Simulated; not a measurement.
Computed order of ionisation of polonium. At each step one electron was removed from each of the four highest sub-shells of the ion before, moves of one valence electron (up to charge 6) and mostly the configuration listed by NIST too were tried, and the lowest configuration was kept. Code: a radial shooting solver on a logarithmic mesh with Libxc functionals. Model: Dirac Kohn-Sham, BLYP, spin-unpolarised, spherical densities, finite nucleus; Fermi nuclear charge, rms radius of each element as measured or else 0.836 A^(1/3) + 0.57 fm. Sub-shells are occupied by j as written (lower j first in brackets).

\begin{tabular}{lrrrrrr}
species & lowest configuration found & NIST configuration & margin to the next tried (eV) & IE (eV) & NIST IE (eV) & kind \\ \hline
Po & [Hg] 6p(1/2: 2, 3/2: 2) & same & - & 8.093 & 8.418 & exp. \\
Po+ & [Hg] 6p(1/2: 2, 3/2: 1) & same & 2.768 & 15.668 & 19 & semi-emp. \\
Po2+ & [Hg] 6p(1/2: 2, 3/2: 0) & same & 3.152 & 27.556 & 27 & semi-emp. \\
Po3+ & [Hg] 6p(1/2: 1, 3/2: 0) & same & 10.835 & 37.375 & 36 & theory \\
Po4+ & [Hg] & same & 11.406 & 59.699 & 57 & theory \\
Po5+ & [Xe] 4f14 5d10 6s1 & same & 12.057 & 71.727 & 69 & theory \\
Po6+ & [Xe] 4f14 5d10 & same & 22.491 & 108.61 & 108 & theory \\
Po7+ & [Xe] 4f14 5d(3/2: 4, 5/2: 5) & same & 3.847 & 127.45 & 125 & theory \\
Po8+ & [Xe] 4f14 5d(3/2: 4, 5/2: 4) & same & 4.035 & 146.93 & 146 & theory \\
Po9+ & [Xe] 4f14 5d(3/2: 4, 5/2: 3) & same & 4.226 & 167.01 & 166 & theory \\
Po10+ & [Xe] 4f14 5d(3/2: 4, 5/2: 2) & same & 4.421 & 187.65 & 186 & theory \\
Po11+ & [Xe] 4f14 5d(3/2: 4, 5/2: 1) & same & 4.618 & 208.83 & 209 & theory \\
Po12+ & [Xe] 4f14 5d(3/2: 4, 5/2: 0) & same & 4.819 & 235.54 & 235 & theory \\
Po13+ & [Xe] 4f14 5d(3/2: 3, 5/2: 0) & same & 71.692 & 258.13 & 257 & theory \\
\end{tabular}

Reference values: NIST Atomic Spectra Database (exp. = measured, semi-emp. = semi-empirical, theory = theoretical value adopted there). Spin polarisation and multiplet splitting are left out, so open shells lie too high by an amount that depends on their filling.

Beside tabulated values, note that spin-unpolarised runs miss the spin-polarisation part of the exchange energy of open shells.

Run times: 15 timed runs behind this took 0.12 to 2.7 s of wall time each (median 0.13 s), on one thread (processor not recorded).
